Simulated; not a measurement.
Reactions of C6H7N (`Cc1cccnc1`).

Isolated molecules relaxed with PBE0-D4/def2-TZVP; ΔE leaves out vibrations. CCSD(T)/CBS adds triple-zeta CCSD(T) − MP2 to the extrapolated MP2 energy (def2 sets, frozen cores). This one scheme is used for every species, atoms too. Open shells (•) are unrestricted, without spin–orbit coupling. Spin–orbit coupling would lower the free atoms: a little for C. def2 core potentials past Kr. Bonds to Br, In are less sure, by a few kJ/mol each and by 10 to 20 or more in all where they break to atoms, as the def2 sets lack core-valence functions. Scalar relativity is left out up to krypton. Each species was taken in one conformer, which may not be the lowest.

Question: Order these by ΔE at CCSD(T)/CBS, lowest first. (An estimate is asked.)
A. `Cc1cccnc1` + NH₃ → `Nc1cccnc1` + CH₄
B. `Cc1cccnc1` → 6 C• + 7 H• + N•
C. `Cc1cccnc1` + `[OH][In]([Cl])[Br]` → `C[O][In]([Cl])[Br]` + `c1ccncc1`
D. `Cc1cccnc1` + `N[SiH](N)N` → `CN[SiH](N)N` + `c1ccncc1`
E. `Cc1cccnc1` → `[CH2]` (triplet) + `c1ccncc1`

Answer: A (+0.14 eV), D (+0.54 eV), C (+0.74 eV), E (+4.62 eV), B (+66.39 eV).

Largest T1 diagnostic: 0.014, for `C[O][In]([Cl])[Br]`.

Wall times of runs on species here: PBE0-D4/def2-TZVP vibrational analysis (9 runs), 1.7 s to 4.3 min each. They ran on 2 to 4 threads of various AMD EPYC and Arm Neoverse processors (where recorded), plus one NVIDIA H100 GPU for 3 of the runs. Some shared hosts and GPUs; development build.
